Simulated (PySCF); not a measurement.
Br2Sn, charge +1, doublet, geometry from GFN2-xTB (such geometries of metal compounds can be far from the true shape) (a state made from the parent by changing its charge; the spin is typed, not shown lowest) (core potentials on Sn); PBE0/def2-SV(P) run with PySCF.

Starting point, a job that works:

Input for PySCF:
```python
from pyscf import gto, scf, dft

mol = gto.M(
    atom='''
Sn   -0.022827   -0.001016    1.021012
Br    1.036393    1.686731   -0.704810
Br   -1.003783   -1.685280   -0.753778
''',
    basis='def2-sv(p)',
    ecp={'Sn': 'def2-sv(p)'},
    charge=1,
    spin=1,
    verbose=4,
)

mf = dft.UKS(mol)
mf.xc = 'pbe0'
mf.kernel()
```

It converges to -5361.14752 Eh.

Edit:
```diff
 mf = dft.UKS(mol)
-mf.xc = 'pbe0'
+mf0 = mf
+mf = mf0.density_fit(auxbasis='def2-universal-jkfit')
+mf0.xc = 'pbe0'
 mf.kernel()
```

Question: Predict the outcome of the edited job.

Answer: xc was set on the first object after density_fit() had made a second one. The second object, which is the one run, keeps the default functional, so the job uses LDA (`LDA,VWN`) in place of PBE0. The run doesn't converge: `SCF not converged.`.

Edit:
```diff
     atom='''
-Sn   -0.022827   -0.001016    1.021012
-Br    1.036393    1.686731   -0.704810
-Br   -1.003783   -1.685280   -0.753778
+Sn   -0.02282736   -0.00101572    1.02101170
+Br    1.03639339    1.68673076   -0.70481009
+Br   -0.46425734   -0.75893452    0.22235631
 ''',
```

Question: What does the program do after this edit?

Answer: Atom 3 was placed far too close to atom 1. The run ends without an error, but with the wrong result: -5357.40845 Eh against -5361.14752 Eh for the correct input (3.74 Eh). Signs: nuclear repulsion 713.04 Eh in place of 473.61 Eh. <S^2> barely moves (0.75 in place of 0.76) and gives no warning.

Edit:
```diff
     atom='''
-Sn   -0.022827   -0.001016    1.021012
-Br    1.036393    1.686731   -0.704810
-Br   -1.003783   -1.685280   -0.753778
+Sn   -0.02282736   -0.00101572    1.02101170
+Br    1.03639339    1.68673076   -0.70481009
+Br    1.03639339    1.68673076   -0.70481009
+Br   -1.00378288   -1.68527973   -0.75377805
 ''',
```

Question: What does the program do after this edit?

Answer: The line of atom 2 was pasted twice. The program stops before any SCF cycle: `RuntimeError: Electron number 126 and spin 1 are not consistent`.

Edit:
```diff
     atom='''
-Sn   -0.022827   -0.001016    1.021012
-Br    1.036393    1.686731   -0.704810
-Br   -1.003783   -1.685280   -0.753778
+Sn   -0.04313746   -0.00191943    1.92943248
+Br    1.95849966    3.18745918   -1.33189804
+Br   -1.89687473   -3.18471713   -1.42443407
 ''',
```

Question: What does the program do after this edit?

Answer: Coordinates in bohr were typed where the program reads ångström. The run doesn't converge: `SCF not converged.`.
